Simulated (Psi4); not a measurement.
C2H4O2, triplet, at a GFN2-xTB geometry (a higher spin typed on purpose: for a closed-shell molecule this is an excited state).

The Psi4 input:
```
memory 2 GB

molecule mol {
0 3
C    -1.293706   -0.454960    0.071343
C     0.088192    0.337279    0.118625
O     0.999303   -0.365409    0.854311
O     0.298214    0.795445   -1.062848
H    -2.032285    0.196070   -0.380314
H    -1.198098   -1.378978   -0.499595
H    -1.511076   -0.658260    1.116013
H     1.594408   -0.893043    0.292391
}

set {
  basis 6-31g*
  reference uhf
  scf_type pk
  puream true
  d_convergence 1e-8
}

energy('scf')
print_variables()
```

### Question
What nuclear repulsion energy does HF/6-31G* run with Psi4 give?

### Answer
118.4650 Eh

### Question
What dipole moment does HF/6-31G* give?

### Answer
1.58 D

### Question
Give the <S^2> at the level HF/6-31G*.

### Answer
2.013

### Question
What is the computed number of basis functions (HF/6-31G*)?

### Answer
64

These values belong to the state on which the SCF converged, which isn't shown to be the lowest.
